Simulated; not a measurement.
Species: neutral moscovium. Configuration: [Rn] 5f14 6d10 7s2 7p3 (a chosen configuration; the ground configuration is not known). All-electron calculation, Dirac Kohn-Sham, LDA (Slater exchange, VWN5 correlation), spin-unpolarised, spherical densities, point nucleus; open shells fill j = l - 1/2 first. Program: a radial shooting solver on a logarithmic mesh with Libxc functionals.

Radial electron density D(r) = 4 pi r^2 rho(r):

r (bohr),D(r) (e/bohr)
0.002233,170.8
0.002642,186.3
0.0031,199.4
0.003638,209.7
0.004304,216.5
0.005051,218.5
0.005975,215.4
0.007011,208.1
0.008228,197.8
0.009733,186.7
0.01142,179.1
0.01351,177.7
0.01586,184.6
0.01861,199.0
0.02201,217.3
0.02583,230.9
0.03056,233.7
0.03586,223.6
0.04242,206.1
0.04978,195.5
0.05841,201.1
0.0691,221.9
0.08109,238.7
0.09592,232.5
0.1126,203.6
0.1321,175.1
0.1563,170.5
0.1834,184.7
0.2169,185.8
0.2546,155.1
0.3011,109.3
0.3534,83.32
0.4147,79.69
0.4906,80.18
0.5757,70.67
0.681,53.59
0.7991,39.03
0.9378,29.05
1.109,21.91
1.302,16.58
1.54,11.90
1.807,8.235
2.121,5.361
2.509,3.178
2.944,1.811
3.483,0.9504
4.087,0.4954
4.835,0.2399
5.673,0.1130
6.658,0.04825
7.876,0.01693
9.242,0.005162
10.93,0.001159
12.83,0.0002119

D(r) has 5 maxima, at r = 0.00497, 0.0291, 0.0851, 0.202, 0.464 bohr, and minima at 0.0128, 0.0514, 0.147, 0.395 bohr, inside which lie 2.30, 10.46, 30.19, 63.81 electrons.

Timing: the run behind this needed 0.34 s of wall time on one thread (processor not recorded).
